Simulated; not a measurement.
Results of a calculation; reference values are marked as such.
Species: the radon ion Rn2+. Configuration: [Hg] 6p4 (the NIST ground configuration). Level of theory: scalar-relativistic Kohn-Sham, LDA (Slater exchange, VWN5 correlation), spin-polarised, spherical densities, point nucleus; open shells are filled with parallel spins first (spin-orbit coupling, left out, can overturn this in heavy ions); hard spherical wall at 7 bohr (a radial shooting solver on a logarithmic mesh with Libxc functionals).

Normalised radial functions P(r) = r R(r), r in bohr:

| r | 6p down |
|---|---|
| 0.001923 | 0.0040 |
| 0.002585 | 0.0064 |
| 0.003503 | 0.0104 |
| 0.00471 | 0.0165 |
| 0.006332 | 0.0258 |
| 0.008514 | 0.0394 |
| 0.01154 | 0.0591 |
| 0.01551 | 0.0834 |
| 0.02086 | 0.1095 |
| 0.02827 | 0.1289 |
| 0.038 | 0.1241 |
| 0.05109 | 0.0764 |
| 0.06869 | -0.0208 |
| 0.0931 | -0.1372 |
| 0.1252 | -0.1797 |
| 0.1683 | -0.0693 |
| 0.2263 | 0.1492 |
| 0.3066 | 0.2571 |
| 0.4123 | 0.0635 |
| 0.5543 | -0.2800 |
| 0.7452 | -0.3830 |
| 1.01 | -0.0400 |
| 1.358 | 0.4746 |
| 1.826 | 0.7671 |
| 2.474 | 0.6845 |
| 3.326 | 0.3947 |
| 4.472 | 0.1417 |
| 6.013 | 0.0254 |

6p down: eigenvalue -24.501 eV, 4 radial nodes at r = 0.0651, 0.186, 0.436, 1.03 bohr, <r> = 2.25 bohr, 90 % of the charge inside 3.25 bohr.

Timing: the calculation behind this needed 0.63 s of wall time on one thread (processor not recorded).
